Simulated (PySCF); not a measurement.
Isomers of C4H13AsSi. Computed with PBE0-D3(BJ)/def2-SVP geometry optimisation, gas phase in PySCF. Energies are electronic, without zero-point or thermal terms, for one conformer each. No frequencies were run at this level. Point groups hold within 0.08 Å.

Question: Rank from lowest to highest electronic energy at this level (kcal/mol).
A. `CC(C)(C)[AsH][SiH3]`
B. `[CH3:1][C:2]([CH3:3])([CH3:4])[SiH2:5][AsH2:6]` with C2–Si5–As6–H 176° and 84°

Answer: B (0.0), A (5.9).

As drawn, the lower has an Si–C bond, which the higher lacks.

| SMILES | E (Eh) | E rel (kcal/mol) | dipole (D) | point group | A, B, C (MHz) |
| --- | --- | --- | --- | --- | --- |
| CC(C)(C)[SiH2][AsH2] | -2684.57244 | 0.0 | 1.00 | – | 3392, 871.9, 832.5 |
| CC(C)(C)[AsH][SiH3] | -2684.56303 | 5.9 | 1.38 | C1 | 2579, 1317, 1102 |

Question: How do the relative energies change in single points at PBE0/pcSseg-1 (no added dispersion term) on the same geometries?

Answer: 
```tsv
SMILES	PBE0-D3(BJ)/def2-SVP (kcal/mol)	PBE0/pcSseg-1 (kcal/mol)	shift
CC(C)(C)[SiH2][AsH2]	0.0	0.0	0.0
CC(C)(C)[AsH][SiH3]	5.9	5.7	-0.2
```

Each column counts from its own lowest isomer. The order is unchanged; the largest shift is 0.2 kcal/mol.

Wall times with 19 atoms in the input: PBE0/pcSseg-1 NMR shielding (2 runs), 31 to 34 s each; PBE0-D3(BJ)/def2-SVP geometry optimisation (2 runs), 1.7 to 2.3 min each. They ran on one thread of Arm Neoverse V2 (where recorded). Each time covers all that its run computed. Some hosts were shared, so the times are rough.
